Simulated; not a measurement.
F₃Y, charge +1, doublet, geometry from GFN2-xTB (such geometries of metal compounds can be far from the true shape) (the multiplicity is a formal guess) (all electrons, no relativity); HF/3-21G run with an electronic-structure code.

Starting point, a job that works:

The program was given this input:
Input:
```yaml
crystal:
  periodic: [false, false, false]
  atoms:
    - {symbol: Y, position_ang: [0.08807380, -0.18615281, -0.44359134]}
    - {symbol: F, position_ang: [-1.56664865, -0.60685022, 0.72245082]}
    - {symbol: F, position_ang: [-0.12233149, 1.82469186, -0.01117909]}
    - {symbol: F, position_ang: [1.30732700, -0.41117949, 1.21095743]}
basis:
  gaussian:
    orbitals: 3-21G.json
hamiltonian:
  xc: hf
total_charge: 1
magnetization: {spin_polarized: true, initial_magnetization: 1}
```
The basis file holds 3-21G in the JSON format of the Basis Set Exchange.

It converges to -3612.43934 Eh.

Edit:
```diff
 magnetization: {spin_polarized: true, initial_magnetization: 1}
+scf:
+  occupations: {method: fixed}
```

Question: What does the program do after this edit?

Answer: A plane-wave key was typed in a Gaussian-basis run. The program stops before any SCF cycle: `Error: invalid value for 'basis.gaussian': such a run doesn't read scf.occupations; remove what it names`.

Edit:
```diff
 total_charge: 1
-magnetization: {spin_polarized: true, initial_magnetization: 1}
+magnetization: {spin_polarized: true, initial_magnetization: 3}
```

Question: Predict the outcome of the edited job.

Answer: 3 unpaired electrons were typed, another state of the same parity. The run ends without an error, but with the wrong result: -3612.27407 Eh against -3612.43934 Eh for the correct input (103.7 kcal/mol). Signs: <S^2> 3.75 in place of 0.75.

Edit:
```diff
 total_charge: 1
-magnetization: {spin_polarized: true, initial_magnetization: 1}
```

Question: What happens when this is run?

Answer: The magnetization block was left out for an open shell. The run ends without an error, but with the result of another method (restricted open-shell): -3612.43866 Eh against -3612.43934 Eh for the correct input (0.431 kcal/mol).

Edit:
```diff
 magnetization: {spin_polarized: true, initial_magnetization: 1}
+accuracy: tight
```

Question: What does the program do after this edit?

Answer: accuracy has a value that isn't offered. The program stops before any SCF cycle: `Error: YAML parse error: error: line 15 column 1: unknown variant 'tight', expected one of low, medium, high`.
